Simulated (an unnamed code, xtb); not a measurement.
**CH5BFGe: 9 structures ranked**

9 gas-phase structures of CH5BFGe, found in a search over its isomers (lower ones may exist). Each was relaxed with GFN2-xTB; where two conformers were screened, the lower at r2SCAN-D4/def2-SVP is listed:

A. `C[B](F)[GeH2]`, a doublet
B. `FB[CH2][GeH2]`, a doublet
C. `C[BH][GeH][F]`, a doublet
D. `[CH3][GeH][BH]F`, a doublet
E. `B[CH2][GeH][F]`, a doublet
F. a doublet given by its coordinates
G. `[BH2][Ge]([CH3])[F]`, a doublet
H. `[BH3-][Ge+]([CH2])[F]`, a doublet
I. a doublet given by its coordinates

I (Å):

```yaml
atoms:
  - { symbol: C, position_ang: [0.4764, 1.1121, 0.2407] }
  - { symbol: B, position_ang: [0.7166, -0.3717, -0.3566] }
  - { symbol: F, position_ang: [-0.6207, -1.4223, 2.2764] }
  - { symbol: Ge, position_ang: [-1.0325, -1.4278, 0.5044] }
  - { symbol: H, position_ang: [1.3084, 1.7504, -0.0582] }
  - { symbol: H, position_ang: [-0.4335, 1.5912, -0.1277] }
  - { symbol: H, position_ang: [1.6036, -1.0060, 0.1122] }
  - { symbol: H, position_ang: [0.5275, -0.5204, -1.5211] }
  - { symbol: H, position_ang: [0.4460, 1.1307, 1.3305] }
```

Close contacts (Å): C1–B2 1.62, B2–Ge4 2.22, F3–Ge4 1.82, C1–H5 1.09, C1–H6 1.09, C1–H9 1.09, B2–H7 1.19, B2–H8 1.19.

F (Å):

```xyz
9

C    -0.6063    0.5081   -0.4720
B     0.8723   -0.1078   -0.3428
F     1.6584    0.4217    0.6632
Ge    1.9574    0.8476   -2.0945
H     1.0760   -1.2615   -0.5348
H    -1.2523    0.0581    0.2812
H    -0.6275    1.5850   -0.3053
H     1.1097    0.1379   -3.2994
H    -1.0544    0.3002   -1.4429
```

Close contacts (Å): C1–B2 1.61, B2–F3 1.38, B2–Ge4 2.27, C1–H6 1.09, C1–H7 1.09, C1–H9 1.09, B2–H5 1.19, Ge4–H8 1.64.

Which do you expect lowest at r2SCAN-D4/def2-SVP, and how would the others follow?

Calculated order at r2SCAN-D4/def2-SVP: A (0.0), B (3.4), D (8.4), G (23.1), I (24.2), C (24.3), F (26.0), E (31.0), H (54.1) kcal/mol. Less than 1 kcal/mol parts I and C, so the order within that pair means little.

Energies above the lowest of each column, in kcal/mol; the last columns are at B3LYP/6-31G* geometries and were run for some of them only (a dash: not run or not comparable):

```tsv
structure	GFN2-xTB	HF/STO-3G	r2SCAN-D4/def2-SVP	B3LYP/6-31G*	CCSD(T)/def2-SVP + ΔMP2/def2-TZVPP
A	29.5	0.0	0.0	0.0	0.0
B	24.2	6.4	3.4	3.7	2.1
D	29.3	3.5	8.4	7.0	5.9
G	21.6	48.7	23.1	–	–
I	0.0	61.0	24.2	–	–
C	23.8	47.6	24.3	–	–
F	20.0	56.6	26.0	–	–
E	19.4	54.0	31.0	–	–
H	38.5	78.4	54.1	–	–
```

CCSD(T)/def2-SVP + ΔMP2/def2-TZVPP puts A lowest of those it was run on; GFN2-xTB picks I. Some further structures that were screened fall inside this span and aren't listed. Flexible structures stand in one conformer each, not always the lowest. Frequencies (B3LYP/6-31G*) were run for A, B, D alone. Open shells are spin-unrestricted. ΔMP2 is the change of the MP2 energy from the smaller to the larger basis.

Over these structures GFN2-xTB departs from r2SCAN-D4/def2-SVP by 15.0 kcal/mol on average once a common shift is removed. The r2SCAN-D4/def2-SVP energy: about 1.6 s on a shared host (unnamed code, xtb 6.7.1 (Pople sets with spherical d functions)).

Hardware for the timed runs behind this: 2 threads of Intel Xeon 6975P-C (Granite Rapids). The machines were shared, and the unnamed code was a development build.
